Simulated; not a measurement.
All-electron atom: Db2+ in [Rn] 5f14 6d2 7s1. Method: Dirac Kohn-Sham, BLYP, spin-unpolarised, spherical densities, finite nucleus; open shells fill j = l - 1/2 first; Fermi nuclear charge, rms radius 5.96 fm (estimated from 0.836 A^(1/3) + 0.57 fm); computed with a radial shooting solver on a logarithmic mesh with Libxc functionals.

Normalised radial functions P(r) = r R(r) (large component), r in bohr:

| r | 5f7/2 | 6d3/2 |
|---|---|---|
| 0.001039 | 0.0000 | 0.0001 |
| 0.001665 | 0.0000 | 0.0001 |
| 0.002648 | 0.0000 | 0.0004 |
| 0.004246 | 0.0000 | 0.0011 |
| 0.006753 | 0.0001 | 0.0031 |
| 0.01083 | 0.0004 | 0.0091 |
| 0.01722 | 0.0021 | 0.0248 |
| 0.02738 | 0.0101 | 0.0609 |
| 0.0439 | 0.0438 | 0.1240 |
| 0.06982 | 0.1519 | 0.1671 |
| 0.1119 | 0.3946 | 0.0605 |
| 0.178 | 0.6215 | -0.1854 |
| 0.2854 | 0.3201 | -0.1219 |
| 0.4539 | -0.6101 | 0.2965 |
| 0.722 | -1.1456 | 0.1383 |
| 1.157 | -0.7945 | -0.5305 |
| 1.841 | -0.2949 | -0.7556 |
| 2.951 | -0.0549 | -0.4589 |
| 4.694 | -0.0039 | -0.1229 |
| 7.525 | 0.0000 | -0.0089 |

5f7/2: eigenvalue -38.317 eV, 1 radial node at r = 0.341 bohr, <r> = 0.914 bohr, 90 % of the charge inside 1.43 bohr. 6d3/2: eigenvalue -19.200 eV, 3 radial nodes at r = 0.126, 0.328, 0.800 bohr, <r> = 2.11 bohr, 90 % of the charge inside 3.20 bohr.

Run time: the calculation behind this took 0.2 s (wall time) on one thread (processor not recorded).
